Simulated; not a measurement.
Species: Zn3+. Configuration: [Ne] 3s1.5 3p6 3d9 4f0.5 (fractional occupations, a model configuration).

All-electron calculation, scalar-relativistic Kohn-Sham, SOGGA, spin-polarised, spherical densities, finite nucleus; open shells are filled with parallel spins first; Fermi nuclear charge, rms radius 3.9283 fm. Program: a radial shooting solver on a logarithmic mesh with Libxc functionals.

Energy parts (eV):
total: -48677.150
kinetic: 49452.723
electron-nucleus: -116023.858
Hartree: 19752.585
exchange-correlation: -1858.600

Orbitals (lengths in bohr, moments of r in powers of bohr; <r^-3> diverges for s and p1/2):
| orbital | occ. | eigenvalue (eV) | <r^-3> | <r^2> |
|---|---|---|---|---|
| 1s up | 1 | -9571.207 | - | 0.003409 |
| 1s down | 1 | -9570.822 | - | 0.003409 |
| 2s up | 1 | -1210.192 | - | 0.06045 |
| 2s down | 1 | -1209.134 | - | 0.06040 |
| 2p up | 3 | -1056.430 | 794.1 | 0.04825 |
| 2p down | 3 | -1055.549 | 794.7 | 0.04820 |
| 3s up | 1 | -180.6360 | - | 0.5244 |
| 3s down | 0.5 | -178.4783 | - | 0.5268 |
| 3p up | 3 | -134.6065 | 106.1 | 0.5768 |
| 3p down | 3 | -132.5255 | 105.4 | 0.5808 |
| 3d up | 5 | -59.7876 | 10.97 | 0.7845 |
| 3d down | 4 | -57.8934 | 10.83 | 0.8035 |
| 4s up | 0 | -39.3793 | - | 4.247 |
| 4s down | 0 | -38.7808 | - | 4.264 |
| 4p up | 0 | -29.8801 | 10.86 | 5.767 |
| 4p down | 0 | -29.3085 | 10.89 | 5.677 |
| 4f up | 0.5 | -10.7800 | 0.02172 | 25.04 |

The highest occupied level is 4f up at -10.780 eV. The configuration is held as typed, so some empty levels lie below it. Summed over all electrons, <r^2> = 24.33 bohr^2, which gives a Langevin (diamagnetic) susceptibility term of -19.3 x 10^-6 cm^3/mol. Spin moment in Bohr magnetons: 2. The electron density at the nucleus is 2.52e+04 e/bohr^3 (large components only). The spin density at the nucleus is 84.14 e/bohr^3 (1s 0.50, 2s -0.74, 3s 84.38).

The run behind this took 0.26 s on one thread (processor not recorded).
